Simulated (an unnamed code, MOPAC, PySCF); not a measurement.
Constitutional and geometric isomers with formula C2H4Si. Gas-phase values, no solvent. Strings in code marks are SMILES.

Quantity: vertical ionisation energy (energy after one electron is removed minus that of the parent at the parent's geometry), in eV. The restricted reference of `C1=[SiH]C1` is unstable towards unrestricted orbitals.

Level 1: ωB97X-D3(BJ)/def2-TZVP (PySCF)
Level 2: PBE/6-31G* // ωB97X-D3(BJ)/def2-TZVP (PySCF)
Level 3: minus the HOMO energy of PM3 // ωB97X-D3(BJ)/def2-TZVP (MOPAC)
Level 4: HF/cc-pVQZ // ωB97X-D3(BJ)/def2-TZVP (unnamed code)

| species | level 2 | level 3 | level 4 |
|---|---|---|---|
| `C1=[SiH]C1` | 8.12 | 8.22 | 6.69 |
| `C#C[SiH3]` | 10.27 | 10.49 | 9.44 |

What does level 1 give for each?


- `C1=[SiH]C1`: 8.12
- `C#C[SiH3]`: 10.84
